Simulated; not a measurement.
The numbers below are computed, except where a source is named.
Exchange energies: the exact (Fock) value of the Kohn-Sham orbitals and density-functional approximations, in hartree. Species: Sr+ [Kr] 5s1; As3+ [Ar] 3d10 4s2; K4+ [Ne] 3s2 3p3; Lr70+ [Ar] 3d10 4s2 4p3; N5+ [He]. Code: a radial shooting solver on a logarithmic mesh with Libxc functionals. Model: non-relativistic Kohn-Sham, PBE, spin-polarised, spherical densities, point nucleus. Every spin shell is full or empty, so the densities are truly spherical. Functionals are evaluated on that one density, not self-consistently.

\begin{tabular}{lrrrrr}
functional & Sr+ & As3+ & K4+ & Lr70+ & N5+ \\ \hline
exact & -101.776 & -80.4798 & -31.1389 & -337.409 & -4.13997 \\
LDA & -96.244 & -75.945 & -28.735 & -321.03 & -3.5558 \\
PBEsol & -99.238 & -78.492 & -30.077 & -329.82 & -3.8861 \\
RPBE & -101.59 & -80.494 & -31.130 & -336.68 & -4.1345 \\
OPTX & -102.71 & -81.242 & -31.177 & -342.16 & -4.1225 \\
WC & -100.80 & -79.775 & -30.657 & -334.41 & -3.9821 \\
AM05 & -96.675 & -76.348 & -29.031 & -322.39 & -3.6889 \\
G96 & -102.10 & -80.849 & -31.171 & -338.70 & -4.1315 \\
APBE & -102.18 & -80.966 & -31.308 & -338.34 & -4.1289 \\
revTPSS & -100.92 & -79.954 & -30.972 & -334.03 & -4.1444 \\
r2SCAN & -101.73 & -80.535 & -31.133 & -336.69 & -4.1455 \\
Tao-Mo & -101.06 & -80.072 & -31.070 & -334.43 & -4.1476 \\
MVS & -101.81 & -80.560 & -31.062 & -337.13 & -4.1461 \\
\end{tabular}

Cost: 5 timed runs behind this took 0.1 to 0.28 s of wall time each (median 0.22 s), on one thread (processor not recorded).
